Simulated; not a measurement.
The bromine ion Br+, configuration [Ar] 3d10 4s2 4p4 (the NIST ground configuration).

Calculated with a radial shooting solver on a logarithmic mesh with Libxc functionals: scalar-relativistic Kohn-Sham, LDA (Slater exchange, Perdew-Wang correlation), spin-unpolarised, spherical densities, finite nucleus; Fermi nuclear charge, rms radius 4.1629 fm.

Energy parts (hartree):
total: -2602.62831
kinetic: 2658.00895
electron-nucleus: -6265.63581
Hartree: 1093.40657
exchange-correlation: -88.40803

Orbitals (lengths in bohr, moments of r in powers of bohr; r(max) is where P^2 peaks):
orbital  occ.  eigenvalue (hartree)   r(max)       <r^4>
1s          2             -489.0258  0.02795  0.00001567
2s          2             -64.01008   0.1594    0.003119
2p          6             -56.56271   0.1274    0.002257
3s          2              -9.12901   0.4846      0.1964
3p          6              -6.77759   0.4812      0.2374
3d         10              -2.87381   0.4295      0.4075
4s          2              -1.12421    1.399       14.60
4p          4              -0.64798    1.618       33.27
4d          0              -0.13341    3.026       731.2
4f          0              -0.03228    14.89      152600
5s          0              -0.20423    4.034       869.6
5p          0              -0.12173    5.212        2760

The highest occupied level is 4p at -17.632 eV. Summed over all electrons, <r^2> = 31.40 bohr^2, which gives a Langevin (diamagnetic) susceptibility term of -24.9 x 10^-6 cm^3/mol. The density falls to 0.001 e/bohr^3 at r = 3.82 bohr.

Time and hardware: the run behind this took 0.21 s of wall time on one thread (processor not recorded).
